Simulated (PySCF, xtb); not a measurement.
Al(H)2(Cl)(OH2) (AlClH4O), SMILES O.[Cl][AlH2] (of its parts, which are bonded in the computed structure), neutral, multiplicity 1.

GFN2-xTB (xtb) at its own geometry gives an orbital gap of 6.61 eV and a dipole moment of 6.09 D.

Coordinates come from a PBE-D3(BJ)/def2-TZVP optimisation.

**Question.** What does r2SCAN/def2-TZVPD (PySCF) give? (An estimate is asked for; the answer gives what the named calculation found.)

**Answer.** gap 5.77 eV (levels -6.94 and -1.17 eV), dipole 4.17 D.
